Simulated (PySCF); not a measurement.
C6H7BF3NS.
Numbering: `[F:1][C:2]([F:3])([F:4])[S:5][BH2-:6][n+:7]1[cH:8][cH:9][cH:10][cH:11][cH:12]1` (hydrogens: H13, H14 on B6; H15 on C8; H16 on C9; H17 on C10; H18 on C11; H19 on C12)

Geometry (PBE0-D3(BJ)/def2-SVP, Å), atoms numbered from 1 in this order:
```
atom  x, y, z in Å
F1     3.7814    0.8577    1.0465
C2     3.3131   -0.0014    0.1448
F3     4.3586   -0.5307   -0.4895
F4     2.7421   -1.0038    0.8510
S5     2.2030    0.7428   -1.0554
B6     0.8233    1.4238    0.0612
N7    -0.4451    0.4298    0.0714
C8    -1.6711    0.9694    0.1294
C9    -2.8125    0.1869    0.2112
C10   -2.6776   -1.1995    0.2289
C11   -1.4003   -1.7490    0.1649
C12   -0.3039   -0.9029    0.0839
H13    1.1965    1.5283    1.2136
H14    0.4195    2.4676   -0.4157
H15   -1.7033    2.0599    0.1032
H16   -3.7915    0.6665    0.2518
H17   -3.5581   -1.8433    0.2883
H18   -1.2415   -2.8283    0.1744
H19    0.7215   -1.2689    0.0216
```

Level: PBE0/pcSseg-1 in PySCF, non-relativistic, on one gas-phase PBE0-D3(BJ)/def2-SVP geometry that isn't relaxed in the solvent. The solvent is an IEF-PCM continuum (van der Waals radii × 1.2). Specific hydrogen bonds and non-electrostatic terms are outside this model.

Gas phase at PBE0/pcSseg-1: HOMO -6.82 eV, LUMO -2.39 eV, dipole 8.54 D.

What does the continuum do to the energy, the frontier levels and the dipole at PBE0/pcSseg-1 in methanol and dimethylsulfoxide?

| solvent | ε | E(solvent) − E(gas) (kJ/mol) | polarisation term (kJ/mol) | distortion of the solute (kJ/mol) | HOMO (eV) | LUMO (eV) | dipole (D) |
| --- | --- | --- | --- | --- | --- | --- | --- |
| methanol | 32.61 | -39.77 | -47.41 | 7.64 | -7.27 | -1.83 | 10.58 |
| dimethylsulfoxide | 46.83 | -40.35 | -48.22 | 7.87 | -7.28 | -1.83 | 10.61 |

The first energy column is the sum of the next two and covers electrostatics alone. From methanol to dimethylsulfoxide the lowering changes by a factor 1.01, Onsager's factor (ε − 1)/(2ε + 1) by 1.01 and ε itself by 1.4.

Which radius a makes the point-dipole formula ΔE = −[(ε − 1)/(2ε + 1)]·μ²/a³ give the value in dimethylsulfoxide, with the gas-phase dipole?

μ = 3.358 au and |ΔE| = 0.01537 Eh give a = 3.75 Å; the farthest nucleus lies 4.44 Å from the centroid of the nuclei, so such a sphere wouldn't even hold the nuclei. The formula assumes a rigid point dipole at the centre of a sphere.

Give the dipole vector in the frame of the coordinates (D, pointing from negative to positive charge), gas and dimethylsulfoxide.

Gas (-8.06, -2.73, 0.65), solvent (-9.97, -3.54, 0.82). Its length changes by +24 % and its direction by less than 1°.

Which Mulliken charges (PBE0/pcSseg-1) respond most in dimethylsulfoxide (means over atoms taken as equivalent)?

```json
{"atoms": "S5", "environment": "sulfur bonded to B and C", "gas (e)": "-0.230", "solvent (e)": "-0.272", "change": "-0.042"}
{"atoms": "B6", "environment": "four-coordinate boron", "gas (e)": "+0.043", "solvent (e)": "+0.065", "change": "+0.022"}
{"atoms": "H13/H14", "environment": "B–H hydrogen", "gas (e)": "-0.001", "solvent (e)": "-0.022", "change": "-0.021"}
{"atoms": "H17", "environment": "aromatic hydrogen", "gas (e)": "+0.126", "solvent (e)": "+0.145", "change": "+0.019"}
{"atoms": "H16/H18", "environment": "aromatic hydrogen", "gas (e)": "+0.127", "solvent (e)": "+0.145", "change": "+0.018"}
{"atoms": "C10", "environment": "aromatic CH carbon", "gas (e)": "+0.015", "solvent (e)": "+0.025", "change": "+0.010"}
```

Which Mayer bond orders change most in dimethylsulfoxide?

```
   bond  length (Å)    gas  solvent  change
  B6–N7       1.611  0.574    0.616  +0.042
  S5–B6       1.901  0.849    0.826  -0.023
  N7–C8       1.341  1.304    1.285  -0.019
 C12–N7       1.340  1.292    1.274  -0.018
C11–C12       1.387  1.420    1.434  +0.014
  C2–F4       1.353  0.933    0.944  +0.011
  C8–C9       1.386  1.427    1.437  +0.010
  F1–C2       1.331  1.007    0.998  -0.009
```

How do the nuclear quadrupole coupling constants eQVzz/h respond in dimethylsulfoxide?

| nucleus | Q (barn) | gas (MHz) | solvent (MHz) | η gas | η solvent |
| --- | --- | --- | --- | --- | --- |
| 33S at S5 | -0.06781 | -41.31 | -41.88 | 0.78 | 0.74 |
| 11B at B6 | 0.04059 | -1.99 | -1.92 | 0.86 | 0.77 |
| 14N at N7 | 0.02044 | -2.19 | -1.79 | 0.08 | 0.06 |

Timing: 3 timed runs behind this (PBE0/pcSseg-1 NMR shielding; inputs of 19 atoms) needed 44 to 51 s of wall time each, on one thread of Arm Neoverse V2. The hosts were shared with other jobs, which can slow a run.
